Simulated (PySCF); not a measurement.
FeO4, SMILES [O]1[O][Fe]1(=[O])=[O], multiplicity 1. Heavy atoms are numbered as in [Fe:1]1(=[O:4])(=[O:5])[O:2][O:3]1.

Geometry: TPSSh-D3(BJ)/def2-SVP. The multiplicity is an assumed one; other spin states were not compared.

Level of theory: PySCF with M06-2X/def2-TZVP.

ESP charges are fitted to the potential on shells at 1.4 to 2.0 van der Waals radii. Atomic charges (e), one atom of each kind:

```tsv
atom	ESP fit	meta-Löwdin	IAO	Löwdin	Mulliken
Fe1	0.66	1.46	1.50	0.30	1.25
O2	-0.11	-0.26	-0.27	-0.05	-0.19
O4	-0.21	-0.47	-0.49	-0.10	-0.44
```
